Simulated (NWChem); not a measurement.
```csv
,SMILES,formula,geometry optimised at
A,[F][W](=[S])(=[S])[Cl],WS2ClF,PBE0/def2-SVP
B,Cl[Te]Cl,TeCl2,PBE0/def2-SVP
C,BrC=C,C2H3Br,B3LYP/6-31G* (spherical d)
D,[CH3][Ge]([CH3])([CH3])[CH3],C4H12Ge,B3LYP/6-31G* (spherical d)
```

Rank by dipole moment, lowest first, as NWChem gives it at B3LYP/def2-SVP; def2 core potentials past Kr.

D (0.00 D), A (0.77 D), C (1.35 D), B (2.14 D)
